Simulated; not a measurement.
All-electron atom: Po2+ in [Hg] 6p2. Calculated with a radial shooting solver on a logarithmic mesh with Libxc functionals: scalar-relativistic Kohn-Sham, BLYP, spin-unpolarised, spherical densities, finite nucleus; Fermi nuclear charge, rms radius 5.5628 fm.

Local quantities along the radius. ELF = 1/(1 + alpha^2) is the electron localisation function; alpha = (tau - tau_W)/tau_unif compares the Pauli kinetic energy density with that of the uniform gas. tau is taken from the large components.

r (bohr)     ELF    alpha
0.0009396  1.000  0.02179
0.001263   0.999  0.02408
0.001712   0.999  0.02772
0.00232    0.999  0.03354
0.003119   0.998  0.04293
0.004228   0.996  0.05992
0.00573    0.991  0.09269
0.007765   0.974   0.1626
0.01044    0.907   0.3204
0.01415    0.674   0.6962
0.01918    0.379    1.281
0.02578    0.370    1.305
0.03494    0.616   0.7892
0.04736    0.742   0.5894
0.06418    0.560   0.8855
0.08629    0.349    1.365
0.1169     0.594   0.8262
0.1585     0.688   0.6734
0.2131     0.328    1.433
0.2888     0.510   0.9802
0.3914     0.714   0.6329
0.5304     0.428    1.157
0.7131     0.396    1.234
0.9665     0.666   0.7085
1.31       0.502   0.9966
1.761      0.370    1.306
2.387      0.467    1.069
3.235      0.380    1.278
4.384      0.085    3.290
5.894      0.004    16.75
7.988      0.000    219.4

On this mesh the ELF has minima near r = 0.022, 0.086, 0.25, 0.61, 1.8 bohr, which separate the shells, and maxima near 0.047 (0.74), 0.14 (0.70), 0.39 (0.71), 0.97 (0.67), 2.8 (0.47).

Self-consistent cycle (total energy in hartree, residual of the potential): 1: -22166.65240, 2e+01; 2: -22182.47070, 8e+00; 3: -22185.72332, 1e+00; 4: -22185.54537, 6e-01; 5: -22185.57856, 3e-02; 6: -22185.58599, 8e-03; 7: -22185.58604, 2e-03; 8: -22185.58606, 1e-03; 9: -22185.58606, 7e-05; 10: -22185.58606, 3e-05; 11: -22185.58606, 2e-06; 12: -22185.58606, 1e-06; 13: -22185.58606, 3e-08; 14: -22185.58606, 2e-09.

Timing: the calculation behind this took 0.24 s (wall time) on one thread (processor not recorded).
